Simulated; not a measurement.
Trial structure: TiF(OH)3, start shape: square planar, trans F/O, O/O.

```xyz
8

Ti     0.3568     0.0000     0.1099
F      2.6140     0.0000     0.1099
O      0.3568     2.3508     0.1099
H      0.3568     2.7608    -0.7692
O     -1.9940     0.0000     0.1099
H     -2.4040     0.0000    -0.7692
O      0.3568    -2.3508     0.1099
H      0.3568    -2.7608     0.9890
```
Charge 0, spin multiplicity 1.

Task: Does this structure survive relaxation with PBE/def2-TZVP, restricted as run, and what comes out?

Result: After 30 energy evaluations the energy has fallen by 8.52 eV and the intended bonds are there, in a shape that is tetrahedral. The end point (C1): minimum.

Final distances Ti1–F2 1.788 Å, Ti1–O3 1.811 Å, Ti1–O5 1.812 Å, Ti1–O7 1.816 Å; angles at Ti1 108, 108, 109, 110, 111, 111°.

Another start of this set ends 0.024 eV lower at this level (tetrahedral; that end against this one: another conformation, F–Ti–O–H torsions 119/120° against 21/99/128°; C3). Bonds are judged by distance (1.2 times the sum of covalent radii, 1.32 for bridging hydrogen, 1.5 where pieces are held stiffly; atoms across a flat four-ring of two O, N, S or halogen bridges, and doubly bridged s-block atoms, are not joined).
